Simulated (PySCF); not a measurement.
Species: B(NCMe)F3, C₂H₃BF₃N.
Structure used (PBE0-D3(BJ)/def2-SVP), in Å, numbered top down from 1:
```xyz
10
C2H3BF3N angstrom
B      0.053    0.005   -2.234
N      0.034   -0.003   -0.475
C      0.011   -0.010    0.673
C     -0.026   -0.020    2.118
H     -1.069   -0.077    2.459
H      0.432    0.900    2.507
H      0.527   -0.890    2.498
F      1.377    0.013   -2.504
F     -0.612    1.146   -2.514
F     -0.601   -1.141   -2.524
```

The computed photoelectron lines, unassigned: B 1s: 199.95 eV; C 1s: 293.88 (area 1), 294.42 (area 1) eV; N 1s: 407.24 eV; F 1s: 692.03 eV.

Level of theory: PySCF, delta-SCF UKS SCAN, pcX-2 on the ionised atom, pcseg-1 elsewhere, spin-free X2C. Isolated species at its PBE0-D3(BJ)/def2-SVP geometry, gas phase.

(1) Which carbon gives which C 1s line?

## Answers

(1) 293.88 eV: C4 (carbon bonded to C and 3 H); 294.42 eV: C3 (carbon bonded to C and N). Lowest listed C 1s: C4, bonded to C and 3 H. Highest, 0.54 eV above it: C3, bonded to N and C.

Bonded neighbours of each site: B1: 3 F and N; N2: C and B; C3: N and C; C4: C and 3 H; F8/F9/F10: B.

Express the binding energy of B 1s of B1 in atomic units and per mole.

199.95 eV = 7.3480 Eh = 19292 kJ/mol.

Atoms equivalent by their bonding share one computed value, that of the first of them.

The PySCF run behind this (10 atoms in its input) took 32 s (wall time) on one thread of Arm Neoverse V1, with a peak memory of 0.55 GiB. The host was shared, so the time is rough.
